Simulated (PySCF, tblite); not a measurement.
C4H9BrO2Si2.
Numbering: `[O:1]=[CH:2][CH2:3][Si@@H:4]1[CH2:5][C@H:6]([Br:7])[SiH2:8][O:9]1` (hydrogens: H10 on C2; H11, H12 on C3; H13 on Si4; H14, H15 on C5; H16 on C6; H17, H18 on Si8)

Jobs on this species (18 atoms, 112 electrons) with PySCF (density fitting) and tblite. Hardware of each: one thread of an Arm Neoverse N1 (shared host). Other jobs ran on the host; a repeat could differ by tens of per cent or more.

```json
{"level and settings": "PBE0/pcSseg-1", "work": "shieldings, ring-centre shieldings, charges and field gradients, density and orbital grids written", "basis functions": "236", "SCF cycles": "?", "wall time": "?"}
{"level and settings": "GFN2-xTB", "work": "L-BFGS relaxation", "basis functions": "–", "SCF cycles": "–", "wall time": "–"}
{"level and settings": "GFN2-xTB", "work": "Hessian by finite differences", "basis functions": "–", "SCF cycles": "–", "wall time": "–"}
```

Problem. Fill in the missing figures.

Solution. 
- PBE0/pcSseg-1; shieldings, ring-centre shieldings, charges and field gradients, density and orbital grids written: 2.0 min, 13 SCF cycles
